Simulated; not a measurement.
All-electron atom: Hs II in [Rn] 5f14 6d5 7s2. All-electron calculation, scalar-relativistic Kohn-Sham, PBE, spin-unpolarised, spherical densities, point nucleus. Program: a radial shooting solver on a logarithmic mesh with Libxc functionals.

Unscreened Slater integrals over Kohn-Sham orbitals (eV). Empty in this configuration: 7p.

F0(6d,6d): 12.598
F2(6d,6d): 6.6222
F4(6d,6d): 4.3942
F0(6d,7s): 10.539
G2(6d,7s): 3.9331
F0(6d,5f): 15.926
F2(6d,5f): 4.5789
F4(6d,5f): 2.2575
G1(6d,5f): 1.6907
G3(6d,5f): 1.4564
G5(6d,5f): 1.1559
F0(6d,6p): 14.754
F2(6d,6p): 7.0128
G1(6d,6p): 7.7014
G3(6d,6p): 4.8300
F0(6d,7p): 7.8535
F2(6d,7p): 2.8173
G1(6d,7p): 1.5996
G3(6d,7p): 1.2010
F0(7s,7s): 9.4625
F0(7s,5f): 12.061
G3(7s,5f): 0.53266
F0(7s,6p): 11.502
G1(7s,6p): 1.3250
F0(7s,7p): 7.4666
G1(7s,7p): 3.7492
F0(5f,5f): 30.720
F2(5f,5f): 15.567
F4(5f,5f): 10.328
F6(5f,5f): 7.6534
F0(5f,6p): 22.193
F2(5f,6p): 9.0828
G2(5f,6p): 4.7100
G4(5f,6p): 3.6794
F0(5f,7p): 8.4467
F2(5f,7p): 1.0831
G2(5f,7p): 0.24887
G4(5f,7p): 0.22370
F0(6p,6p): 18.987
F2(6p,6p): 10.402
F0(6p,7p): 8.2097
F2(6p,7p): 1.8237
G0(6p,7p): 0.28777
G2(6p,7p): 0.39931
F0(7p,7p): 6.4827
F2(7p,7p): 3.5307

Derived for the open shells (J is the average intra-shell exchange parameter used in DFT+U). 6d: Racah B = F2/49 - 5 F4/441 = 0.08533 eV, C = 35 F4/441 = 0.3487 eV, C/B = 4.09, F4/F2 = 0.664, J = (F2 + F4)/14 = 0.7869 eV.

Time and hardware: the calculation behind this took 0.29 s of wall time on one thread (processor not recorded).
